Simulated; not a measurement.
Consider the ligand exchange at the Si–C bond: `[CH3][GeH2][C]#C[SiH](C)F` + `BO` → `BO[SiH](C)F` + `C#[C][GeH2][CH3]`.

Program: an electronic-structure code. Geometries: PBE0-D4/def2-TZVP. ΔE: electronic, gas phase. CCSD(T)/CBS adds triple-zeta CCSD(T) − MP2 to the extrapolated MP2 energy (def2 sets, frozen cores). This one scheme is used for every species. DFT in def2-TZVPP. For Ge outer-core shells are correlated without core-valence functions, which leaves a few kJ/mol of doubt a bond. Scalar relativity is left out up to krypton. One conformer a species, not always the lowest.

| level | ΔE (kJ/mol) |
| --- | --- |
| PBE0-D4 | -54.9 |
| MP2/def2-QZVPP | -61.3 |

What does CCSD(T)/CBS give? (An estimate is asked.)

The calculation gave: -63.2 kJ/mol. The listed levels differ from it by 8.3, 1.9 kJ/mol.

Largest T1 diagnostic among the species: 0.014.

From PBE to PBE0 (25 % exact exchange), in def2-TZVPP and without D4, ΔE moves by −6.1 kJ/mol. In def2-TZVPP, CCSD(T) changes the Hartree–Fock value by +16.7 kJ/mol (the triples alone add +3.5 kJ/mol) and MP2 changes it by +18.7 kJ/mol.

CCSD(T)/CBS has its own doubt, a few kJ/mol and more with outer-core shells, so smaller differences from it don't rank the levels.

Wall-clock times of runs on species here: PBE0-D4/def2-TZVP vibrational analysis (3 runs), 13 s to 5.2 min each. They ran on 2 to 4 threads of Arm Neoverse V1 (where recorded), plus one NVIDIA H100 GPU for one of the runs. Some shared hosts and GPUs; development build.
